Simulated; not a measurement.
Results of a calculation; reference values are marked as such.
Effect of the nuclear size on neutral copernicium, [Rn] 5f14 6d10 7s2. Level of theory: Dirac Kohn-Sham, relativistic LDA (MacDonald-Vosko exchange, VWN5 correlation), spin-unpolarised, spherical densities, finite nucleus; Fermi nuclear charge, rms radius 6.07 fm (a radial shooting solver on a logarithmic mesh with Libxc functionals). The rms radius is varied about that value; shifts are against it.

rms radius (fm)  total energy shift (eV)  density at nucleus (e/bohr^3)  1s1/2 shift (meV)  2s1/2 shift (meV)  6s1/2 shift (meV)  6p1/2 shift (meV)  7s1/2 shift (meV)  6d5/2 shift (meV)  7p1/2 (empty) shift (meV)
5.3126                              -622                      3.867e+07            -220000             -46800               -234              -29.4              -23.1               9.47                       1.18
5.8044                              -220                      3.563e+07             -77700             -16500              -82.6              -10.4              -8.16               3.35                      0.415
6.0716                                 0                      3.418e+07              0.000              0.000              0.000              0.000              0.000              0.000                      0.000
6.2841                               175                       3.31e+07              62000              13200               65.9               8.34               6.50              -2.67                     -0.330
7.3588                              1070                      2.859e+07             378000              80200                401               51.1               39.5              -16.3                      -2.00

Slopes of the eigenvalues against <r^2> in GHz/fm^2, as finite differences over the two radii next to the reference (eigenvalue slopes, not the field-shift constants of lines): 1s1/2 5830000, 2s1/2 1240000, 6s1/2 6190, 6p1/2 782, 7s1/2 612, 6d5/2 -251, 7p1/2 (empty) -31.1.

Timing: 5 timed runs behind this needed 0.37 to 0.43 s of wall time each (median 0.41 s), on one thread (processor not recorded).
